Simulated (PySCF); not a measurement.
A mixed set of molecules. Method used: TDDFT CAM-B3LYP/def2-SVPD, vertical, gas phase, core orbitals frozen in the response (PySCF 2.14.0, density-fitted response routines). Geometries: GFN2-xTB; one conformer of each isolated species. Triplets are in the Tamm–Dancoff approximation. 'Strongest' means the level of largest summed f among the lowest 8 singlets; it needn't be the same kind of state in each.

Question: Rank by computed lowest triplet energy, highest first.
A. `C1(CC1)OCOC`
B. `C=C[C@@H](C)CCl`
C. `CC/C=C\CCl`
D. `C=C[Si@@H](S)C#C[SiH3]`
E. `CC(C)(C)C(=O)O`
F. `COCCC(C)(F)F`
G. `[SiH3]SC1=CC(=C)[SiH2]1`
H. `C=C(CC)C(=O)Cl`

Answer: A (7.47 eV), F (7.10 eV), E (5.33 eV), B (4.49 eV), D (4.31 eV), C (4.10 eV), H (3.56 eV), G (3.04 eV).

```tsv
SMILES	T1 (eV)	gap (eV)	S1 (eV)	LUMO (eV)	f (strongest)	S1 mainly
COCOC1CC1	7.47	10.41	7.60	1.44	0.04	H→L (75%)
COCCC(C)(F)F	7.10	10.46	7.29	1.20	0.04	H→L (89%)
CC(C)(C)C(=O)O	5.33	10.42	5.85	0.95	0.10	H→L+1 (94%)
C=C[C@@H](C)CCl	4.49	10.03	7.18	0.92	0.27	H→L (68%)
C=C[Si@@H](S)C#C[SiH3]	4.31	8.70	5.59	0.08	0.09	H-2→L (26%)
CC/C=C\CCl	4.10	9.29	6.36	0.55	0.23	H→L (79%)
C=C(CC)C(=O)Cl	3.56	8.58	4.53	-1.13	0.17	H-1→L (91%)
C=C1C=C(S[SiH3])[SiH2]1	3.04	7.51	4.94	0.20	0.45	H→L (93%)
```

H and L stand for HOMO and LUMO.

Time and hardware: 8 timed runs behind this (TDDFT CAM-B3LYP/def2-SVPD; inputs of 14 to 18 atoms) took 44 s to 2.1 min of wall time each (median 87 s), on one thread of various Arm Neoverse and Intel Xeon processors (where recorded). Some hosts were shared with other jobs, which can slow a run.
